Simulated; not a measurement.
Reaction 6 R1 → P1, each structure at its B3LYP-D3(BJ)/def2-TZVP stationary point, reached from a drawn start (curvature not checked).
P1, F6H6 (SMILES F.F.F.F.F.F) (charge 0, multiplicity 1):
```csv
atom,x (Å),y (Å),z (Å)
F,2.4462,-0.0251,0.0000
H,1.9814,0.8252,0.0000
F,1.2448,2.1059,0.0000
H,0.2761,2.1284,0.0000
F,-1.2014,2.1309,0.0000
H,-1.7053,1.3033,0.0000
F,-2.4462,0.0251,0.0000
H,-1.9814,-0.8252,0.0000
F,-1.2448,-2.1059,0.0000
H,-0.2761,-2.1284,0.0000
F,1.2014,-2.1309,0.0000
H,1.7053,-1.3033,0.0000
```
R1, HF (SMILES F) (charge 0, multiplicity 1, Z-matrix in Å and degrees):
```
F
H 1 0.9245
```

P less R. No zero-point or thermal terms. One arrangement of each flexible species, with no search for the lowest. No counterpoise correction.

Cores are frozen in the correlated methods.

Run with an electronic-structure code (Gaussian orbitals). All values are computed, each at the level named.

Total energies in hartree:

```tsv
structure	PBE/def2-TZVPPD	PBE0/def2-TZVPPD	CCSD(T)/aug-cc-pVDZ
P1	-602.464353	-602.457387	-601.656521
R1	-100.396644	-100.396223	-100.263640
```

Question: Work out the reaction energy at each level in kcal/mol (1 hartree = 627.50947 kcal/mol), and say how far PBE/def2-TZVPPD lies from CCSD(T)/aug-cc-pVDZ.

Answer: 
- PBE/def2-TZVPPD: (-602.464353) − 6 × (-100.396644) = -0.084489 hartree = -53.02 kcal/mol
- PBE0/def2-TZVPPD: (-602.457387) − 6 × (-100.396223) = -0.080049 hartree = -50.23 kcal/mol
- CCSD(T)/aug-cc-pVDZ: (-601.656521) − 6 × (-100.263640) = -0.074681 hartree = -46.86 kcal/mol
PBE/def2-TZVPPD less CCSD(T)/aug-cc-pVDZ: -6.16 kcal/mol. CCSD(T)/aug-cc-pVDZ is the level counted from, the highest shown, and no exact or measured value.

The program is a quantum-chemistry and plane-wave code.
